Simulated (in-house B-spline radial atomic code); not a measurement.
# Ionising Mc with different functionals

Computed with a radial B-spline atomic code at the basis-set limit: four-component Dirac-Coulomb Hamiltonian, Fermi nucleus of rms radius 6.10357 fm, spin-restricted, spherical fractional occupations for the functionals, and exact exchange of hybrids averaged over the configuration. The ionisation energy is the difference of two self-consistent energies, [Rn] 5f14 6d10 7s2 7p3 → [Rn] 5f14 6d10 7s2 7p2, without Breit or QED terms; ε is the level of the shell that loses the electron (mean over j). The electron is taken from both j subshells in proportion to 2j + 1, so the result is a j average, not the step between ground levels.

| method | rung | ΔSCF (eV) | -ε(7p) (eV) |
| --- | --- | --- | --- |
| B97-1 | global hybrid | 8.14 | 5.74 |
| PBE0 | global hybrid | 8.20 | 5.95 |
| wB97X | range-separated hybrid | 8.23 | 8.05 |
| CAM-B3LYP | range-separated hybrid | 8.28 | 7.14 |

**Question.** Among the functionals, which spreads more, the ΔSCF values or the orbital energies?

**Answer.** The orbital energies: ΔSCF values span about 0.14 eV and the orbital energies 2.31 eV; here energy differences depend much less on the functional than eigenvalues do.

Time and hardware: 4 timed runs behind this took 4.7 to 27 s of wall time each, on one thread (processor not recorded).
